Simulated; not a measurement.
A set of 12 reactions (substitution), with CCSD(T)/CBS values in kJ/mol:

```
                                                                             reaction     ΔE
                                          `OCC#CS` + `O[SiH3]` → `OCO[SiH3]` + `C#CS`   36.0
                                     `O[SiH](F)C[SiH3]` + HCl → `O[SiH](F)CCl` + SiH₄   78.1
                 `C[CH2][Al]([Cl])[Cl]` + `[SiH3]SS` → `CCSS[SiH3]` + `[Cl][AlH][Cl]`   22.9
                            `O=CC([SiH3])[SeH]` + `S=CS` → `O=CSC=S` + `[SiH3]C[SeH]`   -4.6
                                         `CC(F)Br` + `[OH][Au]` → `C[O][Au]` + `FCBr`   82.8
`C[Si]1(S)CO1` + `[OH][Ti]([F])([F])[SeH]` → `C[Se][Ti]([OH])([F])[F]` + `S[SiH]1CO1`   60.6
                  `C#[C][AlH][NH2]` + `[NH2][SnH3]` → `C#C[NH][SnH3]` + `[NH2][AlH2]`  111.7
                                           `CC(O)(F)[SeH]` + H–F → `CC(O)(F)F` + H₂Se  -22.5
                                                    `CC(=S)CI` + H–F → `FCI` + `CC=S`   88.1
                          `S=C[SiH2]S` + `C[SiH](O)Cl` → `C[SiH](Cl)OC=S` + `[SiH3]S`   37.4
                         `[CH3][GeH3]` + `[CH3][GeH2][SH]` → `C[S][GeH2][CH3]` + GeH₄   43.0
                                                        `NCS` + `FCS` → `NCSCF` + H₂S  -11.0
```

Computed with an electronic-structure code on PBE0-D4/def2-TZVP structures; ΔE is electronic, products minus reactants. CCSD(T)/CBS adds triple-zeta CCSD(T) − MP2 to the extrapolated MP2 energy (def2 sets, frozen cores). This one scheme is used for every species. Functionals use def2-TZVPP. B3LYP here is the variant with VWN-RPA as its local correlation; programs differ in this. def2 core potentials past Kr. For Au, Br, Ge, I, Se, Sn, Ti outer-core shells are correlated without core-valence functions, which leaves a few kJ/mol of doubt a bond. Scalar relativity is left out up to krypton. One conformer a species, not always the lowest.

(1) Give the mean, mean absolute and largest difference (level minus CCSD(T)/CBS, kJ/mol) for: PBE-D4, r2SCAN-D4, B3LYP-D4, ωB97X-V, ωB97M-V, B2PLYP, r2SCAN, B3LYP, MP2/def2-TZVPP, SCS-MP2/def2-TZVPP, HF/def2-QZVPP, MP2/def2-QZVPP, SCS-MP2/def2-QZVPP, HF/CBS(def2). (Best estimate.)

The largest T1 diagnostic in the set is 0.033, for `C[O][Au]` (customary mark 0.02).

CCSD(T)/CBS is a level of theory with its own doubt, and the functionals carry their triple-zeta basis error, so these figures describe this set and don't rank the functionals.

Answers

(1) The calculation gave: 
| level | mean | mean absolute | largest |
| --- | --- | --- | --- |
| PBE-D4 | -7.0 | 8.1 | -23.3 |
| r2SCAN-D4 | -6.2 | 7.6 | -18.6 |
| B3LYP-D4 | -7.3 | 7.6 | -18.2 |
| ωB97X-V | -6.7 | 7.5 | -20.9 |
| ωB97M-V | -4.0 | 5.6 | -16.8 |
| B2PLYP | -5.5 | 6.5 | -19.2 |
| r2SCAN | -6.4 | 8.1 | -21.4 |
| B3LYP | -9.0 | 10.8 | -35.0 |
| MP2/def2-TZVPP | 2.3 | 3.2 | 12.7 |
| SCS-MP2/def2-TZVPP | -1.4 | 1.8 | -4.3 |
| HF/def2-QZVPP | -10.2 | 12.9 | -46.0 |
| MP2/def2-QZVPP | 3.3 | 3.9 | 15.9 |
| SCS-MP2/def2-QZVPP | -0.3 | 1.0 | -2.3 |
| HF/CBS(def2) | -10.2 | 12.9 | -46.0 |

Wall-clock times of runs on species here (2 to 13 atoms): PBE-D4/def2-TZVPP single point (47 runs), 0.2 to 12 s each on 2 to 4 threads, plus one NVIDIA H100 GPU for one of the runs; B3LYP-D4/def2-TZVPP single point (47 runs), 0.25 s to 2.3 min each on 2 to 4 threads, plus one NVIDIA H100 GPU for one of the runs; B97M-V/def2-TZVPP single point (39 runs), 0.45 to 25 s each on 2 to 4 threads; CCSD(T)/def2-QZVPP single point (11 runs), 0.75 s to 2.2 min each on 2 to 4 threads, plus one NVIDIA H100 GPU for 2 of the runs; PBE0-D4/def2-TZVP relaxation (47 runs), 0.6 to 96 s each on 2 to 4 threads, plus one NVIDIA H100 GPU for 2 of the runs; PBE0-D4/def2-TZVP vibrational analysis (39 runs), 1.2 s to 9.5 min each on 2 to 4 threads. They ran on various AMD EPYC, Arm Neoverse and Intel Xeon processors (where recorded). Some hosts and some GPUs were shared, and the program was a development build.
